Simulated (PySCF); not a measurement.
Ground-state electric properties of a mixed set of molecules.

All values: PBE0/def2-SVPD (PySCF) at GFN2-xTB geometries, gas phase, one conformer each. Core orbitals are frozen in the response; Δα² is half the sum of the squared differences of the principal polarisabilities.

(1) Rank by dipole moment, lowest first.
A. `[OH:1][SiH2:2]/[CH:3]=[CH:4]/[SiH3:5]` with H–O1–Si2–C3 179°, O1–Si2–C3–C4 163°
B. `C[C@@H]1[C@H]2[C@H]3C[C@]1(C#N)[C@H]32`
C. `[H]/[N:1]=[CH:2]\[C:3]1=[CH:4][CH:5]=[CH:6][CH2:7][CH:8]=[CH:9]1` with N1–C2–C3–C4 -174°, C3–C4–C5–C6 -34°, C5–C6–C7–C8 71°, C6–C7–C8–C9 -72°, C2–C3–C9–C8 -150°
D. `N#C[C@@]12C=C[C@@H](CC1)C2`
E. `[CH2:1]=[C:2]1[CH2:3][C@@H:4]1[n:5]1[cH:6][cH:7][cH:8][cH:9]1` with C3–C4–N5–C6 -126°
F. `[CH2:1]=[CH:2][CH2:3][CH2:4][CH3:5]` with C1–C2–C3–C4 118°, C2–C3–C4–C5 180° (1-pentene)

(2) Rank by mean static polarisability, highest first.
A. `CO[C@@]1(F)CC[S@@]1=O`
B. `C=C1C[C@@H]1n1cccc1`
C. `C[C@@H]1[C@H]2[C@H]3C[C@]1(C#N)[C@H]32`
D. `FC(F)(F)[C@H]1CCCS1`
E. `O[SiH2]/C=C/[SiH3]`
F. `[H]/N=C\C1=CC=CCC=C1`

(3) Rank by HOMO energy, lowest first.
A. `C=CCCC`
B. `CO[C@@]1(F)CC[S@@]1=O`
C. `N#C[C@@]12[C@@H]3[C@H](C2)[C@@H]3[C@H]1C`
D. `N#C[C@@]12C=C[C@@H](CC1)C2`
E. `C=C1C[C@@H]1N1C=CC=C1`

Results:

(1) F (0.42 D), A (1.27 D), E (2.07 D), C (3.47 D), B (4.39 D), D (4.63 D).

(2) F (15.29 Å³), B (14.30 Å³), C (12.78 Å³), E (12.48 Å³), D (11.56 Å³), A (11.25 Å³).

(3) C (-7.85 eV), D (-7.60 eV), A (-7.39 eV), B (-6.81 eV), E (-6.07 eV).

All values together:

```
                                SMILES   formula  μ (D)  HOMO (eV)  LUMO (eV)  α (Å³)  Δα (Å³)  electrons  α per electron (Å³)
                   FC(F)(F)[C@H]1CCCS1   C5H7F3S   3.36      -6.79       0.26   11.56     2.36         80                0.145
            N#C[C@@]12C=C[C@@H](CC1)C2     C8H9N   4.63      -7.60      -0.27   12.90     4.32         64                0.202
                  [H]/N=C\C1=CC=CCC=C1     C8H9N   3.47      -6.86      -1.69   15.29     9.40         64                0.239
                    O[SiH2]/C=C/[SiH3]  C2H8OSi2   1.27      -7.93      -0.90   12.48     6.37         56                0.223
                 CO[C@@]1(F)CC[S@@]1=O  C4H7FO2S   3.46      -6.81      -0.17   11.25     2.85         72                0.156
                                C=CCCC     C5H10   0.42      -7.39       0.44    9.36     3.82         40                0.234
                   C=C1C[C@@H]1n1cccc1     C8H9N   2.07      -6.07      -0.39   14.30     6.53         64                0.223
C[C@@H]1[C@H]2[C@H]3C[C@]1(C#N)[C@H]32     C8H9N   4.39      -7.85       0.31   12.78     3.31         64                0.200
```

Conformers: `[F:1][C:2]([F:3])([F:4])[C@H:5]1[CH2:6][CH2:7][CH2:8][S:9]1` with C2–C5–C6–C7 88°, C5–C6–C7–C8 47°, C6–C7–C8–S9 -40°, C7–C8–S9–C5 19°; `[H]/[N:1]=[CH:2]\[C:3]1=[CH:4][CH:5]=[CH:6][CH2:7][CH:8]=[CH:9]1` with N1–C2–C3–C4 -174°, C3–C4–C5–C6 -34°, C5–C6–C7–C8 71°, C6–C7–C8–C9 -72°, C2–C3–C9–C8 -150°; `[OH:1][SiH2:2]/[CH:3]=[CH:4]/[SiH3:5]` with H–O1–Si2–C3 179°, O1–Si2–C3–C4 163°; `[CH3:1][O:2][C@@:3]1([F:4])[CH2:5][CH2:6][S@@:7]1=[O:8]` with C1–O2–C3–F4 61°, O2–C3–C5–C6 140°, C3–C5–C6–S7 -20°, C5–C6–S7–O8 123°, O2–C3–S7–C6 -136°; `[CH2:1]=[CH:2][CH2:3][CH2:4][CH3:5]` with C1–C2–C3–C4 118°, C2–C3–C4–C5 180°; `[CH2:1]=[C:2]1[CH2:3][C@@H:4]1[n:5]1[cH:6][cH:7][cH:8][cH:9]1` with C3–C4–N5–C6 -126°.

**Question.** How closely does the mean polarisability follow the number of electrons in this set?

**Answer.** The correlation coefficient is 0.34; α per electron runs from 0.145 to 0.239 Å³.

Cost: 8 timed runs behind this (TDDFT PBE0/def2-SVPD; inputs of 13 to 18 atoms) needed 17 to 94 s of wall time each (median 47 s), on one thread of various Arm Neoverse processors. The hosts were shared with other jobs, which can slow a run.
